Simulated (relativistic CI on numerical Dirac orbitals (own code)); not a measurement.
# Level scheme of Md⁴⁺

Computed by Dirac-Coulomb-Breit CI, KLI orbitals optimised for each configuration, QED by a radiative potential, valence Slater integrals scaled by 0.85, P86 correlation energy added to each configuration (own radial code, finite nucleus).

CI space (outside the closed core [Xe] 4f14 5d10): 5f¹¹6s²6p⁶, 5f¹⁰6s²6p⁶6d, 5f¹³6s²6p⁴, 5f¹⁰6s²6p⁶7s, 5f¹²6s²6p⁵, 5f¹⁰6s²6p⁶7p, 5f¹⁰6s²6p⁶8s, 5f¹⁰6s²6p⁶8p, 5f¹³6p⁶, 5f¹³6s6p⁵, 5f¹²6s6p⁶. Levels of other configurations are missing.

The lowest level is 5f¹¹6s²6p⁶ ⁴I°15/2, with 89 % of that term; Hund's rules for 5f¹¹6s²6p⁶ give ⁴I° with J = 15/2, in agreement.

| No. | Configuration | Term | J | E (eV) | % | Next component (%) | Landé g |
| --- | --- | --- | --- | --- | --- | --- | --- |
| 1 | 5f¹¹6s²6p⁶ | ⁴I° | 15/2 | 0.0000 | 89 | 11 ²K° | 1.184 |
| 2 | 5f¹¹6s²6p⁶ | ²G° | 9/2 | 1.1839 | 42 | 36 ⁴F° | 1.141 |
| 3 | 5f¹¹6s²6p⁶ | ²H° | 11/2 | 1.4404 | 55 | 23 ⁴G° | 1.105 |
| 4 | 5f¹¹6s²6p⁶ | ²P° | 3/2 | 1.7579 | 36 | 29 ²D° | 1.275 |
| 5 | 5f¹¹6s²6p⁶ | ⁴I° | 13/2 | 1.8248 | 97 | 3 ²K° | 1.101 |
| 6 | 5f¹¹6s²6p⁶ | ⁴F° | 9/2 | 2.8143 | 33 | 32 ⁴I° | 0.994 |
| 7 | 5f¹¹6s²6p⁶ | ²D° | 5/2 | 2.8742 | 51 | 36 ⁴F° | 1.126 |
| 8 | 5f¹¹6s²6p⁶ | ⁴G° | 11/2 | 3.1470 | 48 | 47 ⁴I° | 1.119 |
| 9 | 5f¹¹6s²6p⁶ | ⁴F° | 7/2 | 3.2182 | 82 | 11 ²G° | 1.195 |
| 10 | 5f¹¹6s²6p⁶ | ⁴S° | 3/2 | 3.3476 | 47 | 27 ⁴F° | 1.263 |
| 11 | 5f¹¹6s²6p⁶ | ²G° | 7/2 | 3.5726 | 35 | 31 ⁴G° | 1.027 |
| 12 | 5f¹¹6s²6p⁶ | ²K° | 15/2 | 3.7192 | 75 | 14 ²L° | 1.062 |
| 13 | 5f¹¹6s²6p⁶ | ⁴G° | 9/2 | 3.8874 | 61 | 19 ⁴F° | 1.166 |
| 14 | 5f¹¹6s²6p⁶ | ²P° | 1/2 | 4.3327 | 86 | 13 ⁴D° | 0.575 |
| 15 | 5f¹¹6s²6p⁶ | ²D° | 5/2 | 4.3564 | 44 | 26 ⁴D° | 1.171 |
| 16 | 5f¹¹6s²6p⁶ | ²H° | 11/2 | 4.4429 | 50 | 33 ⁴I° | 1.077 |
| 17 | 5f¹¹6s²6p⁶ | ²K° | 13/2 | 4.6236 | 54 | 45 ²I° | 0.999 |
| 18 | 5f¹¹6s²6p⁶ | ⁴F° | 3/2 | 4.8127 | 32 | 23 ²D° | 0.975 |
| 19 | 5f¹¹6s²6p⁶ | ⁴I° | 9/2 | 4.8798 | 41 | 27 ⁴G° | 0.980 |
| 20 | 5f¹¹6s²6p⁶ | ⁴G° | 5/2 | 4.9651 | 46 | 20 ²F° | 0.845 |
| 21 | 5f¹¹6s²6p⁶ | ²I° | 11/2 | 5.0662 | 56 | 33 ²H° | 1.008 |
| 22 | 5f¹¹6s²6p⁶ | ⁴D° | 7/2 | 5.0814 | 74 | 11 ²G° | 1.326 |
| 23 | 5f¹¹6s²6p⁶ | ²L° | 17/2 | 5.2993 | 100 |  | 1.058 |
| 24 | 5f¹¹6s²6p⁶ | ⁴G° | 7/2 | 5.7908 | 47 | 43 ²G° | 0.972 |
| 25 | 5f¹¹6s²6p⁶ | ²D° | 5/2 | 5.8376 | 44 | 30 ⁴F° | 1.018 |
| 26 | 5f¹¹6s²6p⁶ | ⁴D° | 3/2 | 6.0795 | 32 | 24 ²P° | 1.113 |
| 27 | 5f¹¹6s²6p⁶ | ²H° | 9/2 | 6.1387 | 80 | 18 ²G° | 0.948 |
| 28 | 5f¹¹6s²6p⁶ | ²I° | 13/2 | 6.3028 | 54 | 43 ²K° | 1.015 |
| 29 | 5f¹¹6s²6p⁶ | ²D° | 3/2 | 6.8220 | 40 | 22 ⁴D° | 0.990 |
| 30 | 5f¹¹6s²6p⁶ | ²H° | 9/2 | 7.0812 | 49 | 23 ²G° | 0.951 |

Energies count from the lowest computed level; ° marks odd parity.

The mean weight of the leading LS term, summed over parents, in these 30 levels is 56 %, and that of the leading jj configuration (from the same eigenvectors) 83 %, so jj coupling describes them better and the LS labels are nominal.

At this charge configurations can still be misplaced by up to about 7 % of their energy. Levels and lines within the n = 5 or 6 shells can be off by up to 10 % or somewhat more, and those that change n by about 2 %, since core polarisation is missing. Levels that differ in their count of f electrons can be misplaced by several ten thousand cm⁻¹, since the correlation energy of f electrons is missing or only estimated; rates across such gaps can be off by orders of magnitude.

LS names give the leading component of a level, which can be under half, so a name can repeat, a term be missing and a line seem to break the LS rules.

The calculation behind this took 2.5 s on one thread (processor not recorded).
